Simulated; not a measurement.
CH2S, SMILES `C=S` (charge 0, multiplicity 1).

Cartesian coordinates (Å):
SMILES: C=S
```xyz
4

C     -0.1098     0.0098     0.2241
S      1.4794    -0.1317     0.4031
H     -0.5957     0.9750     0.0911
H     -0.7739    -0.8530     0.2275
```
Charge 0, spin multiplicity 1.

Frozen-core energies in 6-31g from the program at a geometry from B3LYP-D3(BJ)/def2-TZVP; the HF reference has <S^2> = 0.00 and the T1 diagnostic is 0.018.

```
level    energy (Ha)
-------  -----------
HF        -436.45622
MP2       -436.60625
CCSD      -436.62464
CCSD(T)   -436.62941
```

Problem. Estimate the energies of CCSDT, CCSDT(Q) and CCSDTQ, and give each level's difference from CCSDTQ.

Solution. 
| level | energy (Ha) | difference from CCSDTQ (mHa) |
|---|---|---|
| MP2 | -436.60625 | 24.02 |
| CCSD | -436.62464 | 5.63 |
| CCSD(T) | -436.62941 | 0.86 |
| CCSDT | -436.62980 | 0.47 |
| CCSDT(Q) | -436.63027 | 0.00 |
| CCSDTQ | -436.63027 | 0.00 |
